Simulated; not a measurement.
## Ligand exchange: C3H8S + Sb(CH3)2(SiH3) → C3H10SSi + SbH(CH3)2

Species: C3H8S (2-propanethiol) `CC(C)S`, singlet; Sb(CH3)2(SiH3), singlet; C3H10SSi `CC(C)S[SiH3]`, singlet; SbH(CH3)2, singlet. The partners trade H for SiH3: S–H and Sb–SiH3 bonds give way to S–SiH3 and Sb–H.

Shapes, held fixed at every level: PBE0-D4/def2-TZVP. Flexible molecules stand in one conformer, not always the lowest. Programs: an electronic-structure code. Electronic energies: no zero-point or thermal term.

```csv
level,kind,ΔE (kJ/mol),less CCSD(T)/def2-TZVPP
HF/def2-TZVPP,Hartree–Fock,-28.8,-5.9
PBE-D4/def2-TZVPP,GGA,-17.3,+5.6
r2SCAN-D4/def2-TZVPP,meta-GGA,-23.4,-0.5
PBE0-D4/def2-TZVPP,global hybrid,-19.1,+3.8
wB97M-V/def2-TZVPP,range-separated hybrid,-24.5,-1.6
B2PLYP/def2-TZVPP,double hybrid,-23.1,-0.2
CCSD/def2-TZVPP,coupled cluster or CI,-23.2,-0.3
CCSD(T)/def2-TZVPP,coupled cluster or CI,-22.9,0.0
```

The highest level, CCSD(T)/def2-TZVPP, gives ΔE = -22.9 kJ/mol; the levels span -28.8 to -17.3. The column of differences is taken from that level and isn't an error. No measured value is set beside it here. For atoms past krypton def2 sets carry core potentials with scalar relativity. Outer-core shells of Sb are correlated, in sets that cover them unevenly.

Time and hardware: 27 timed runs behind this (inputs of 10 to 15 atoms) took 1.6 s to 9.3 min of wall time each (median 4.7 s), on 2 to 4 threads of AMD EPYC 7R13 (where recorded), plus one NVIDIA H100 GPU for 6 of the runs. Some hosts and some GPUs were shared with other jobs. The program was a development build.
